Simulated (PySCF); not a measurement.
Bonds: Al1-Te2 2.716 Å, Al1-F11 1.665 Å, Al1-F12 1.666 Å, Al1-F13 1.683 Å, Te2-C3 2.147 Å, Te2-C4 2.147 Å. C3 carries H5, H6, H7; C4 carries H8, H9, H10.

- PBE0-D3(BJ)/def2-SVP geometry
- B3LYP/pcSseg-1 (pcSseg-2 on Al, def2-TZVP on Te) with gauge-including orbitals
- run in PySCF
- averaged over atoms made equivalent by symmetry, fast rotation or ring inversion, single conformer, isolated molecule, scalar relativity only through the core potential

Scale: TMS for $^{13}$C and $^{1}$H; $^{27}$Al against [Al(H2O)6]3+; $^{19}$F against CFCl3 (reference shieldings calculated alike).

| atoms | nucleus | count | δ (ppm) |
| --- | --- | --- | --- |
| C3/C4 | $^{13}$C | 2 | 8.9 |
| H5/H6/H7/H8/H9/H10 | $^{1}$H | 6 | 1.96 |
| F11/F12/F13 | $^{19}$F | 3 | ? |
| Al1 | $^{27}$Al | 1 | ? |

Problem. Complete the table.

Solution. 
- Al1: 73.1 ppm, aluminium bonded to 3 F, Te
- F11/F12/F13: -181.9 ppm, fluorine bonded to Al

Te is described by an effective core potential, so it has no shielding of its own here; spin–orbit effects on the atoms bonded to it, which can be large, are absent, and the values of these neighbours are rough. Shifts are as computed, not scaled to solution data. Of 1309 compounds with measured shifts, 239 miss one by over three times the rms of a fit or turn the order of signals round; such compounds aren't used in these exercises. The averaged F atoms aren't alike in the static structure (σ from 347 to 368 ppm); the average presumes fast exchange among these sites. Unscaled 19F shifts against computed CFCl3 carry errors that often reach 10 to 50 ppm.

The PySCF run behind this (13 atoms in its input) needed 54 s (wall time) on one thread of Intel Xeon at 2.7 GHz, with a peak memory of 1.3 GiB. The host was shared with other jobs.
